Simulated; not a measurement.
Np86+, configuration [He] 2s2 2p3 (the NIST ground configuration).

Method: scalar-relativistic Kohn-Sham, Slater X-alpha with alpha = 0.733, spin-polarised, spherical densities, finite nucleus; open shells are filled with parallel spins first (spin-orbit coupling, left out, can overturn this in heavy ions); Fermi nuclear charge, rms radius 5.7436 fm; computed with a radial shooting solver on a logarithmic mesh with Libxc functionals.

Energy parts (eV):
total: -422684.51
kinetic: 542304.63
electron-nucleus: -977503.32
Hartree: 16327.19
exchange: -3813.00

Orbitals (lengths in bohr, moments of r in powers of bohr; r(max) is where P^2 peaks):
\begin{tabular}{lrrrrr}
orbital & occ. & eigenvalue (eV) & r(max) & <r^4> & <r^2> \\ \hline
1s up & 1 & -129666.3 & 0.007970 & 1.832e-07 & 0.0002531 \\
1s down & 1 & -129577.9 & 0.007966 & 1.828e-07 & 0.0002528 \\
2s up & 1 & -31941.97 & 0.04681 & 0.00002238 & 0.003597 \\
2s down & 1 & -31799.59 & 0.04685 & 0.00002255 & 0.003609 \\
2p up & 3 & -28214.18 & 0.03976 & 0.00001955 & 0.003160 \\
2p down & 0 & -28054.33 & 0.03983 & 0.00001977 & 0.003177 \\
\end{tabular}

The highest occupied level is 2p up at -28214 eV. The density falls to 0.001 e/bohr^3 at r = 0.24 bohr. The spin density at the nucleus is -1644 e/bohr^3 (1s -3735, 2s 2091). For comparison, the ionisation energy in NIST's Atomic Spectra Database is 27210 eV (theoretical). In exact Kohn-Sham theory the highest level is minus the ionisation energy; the functional's error, spin-orbit coupling or QED terms that a run lacks, the filling of open shells and the uncertainty of a tabulated value can all part the two. Spin moment in Bohr magnetons: 3.

Timing: the run behind this took 0.08 s on one thread (processor not recorded).
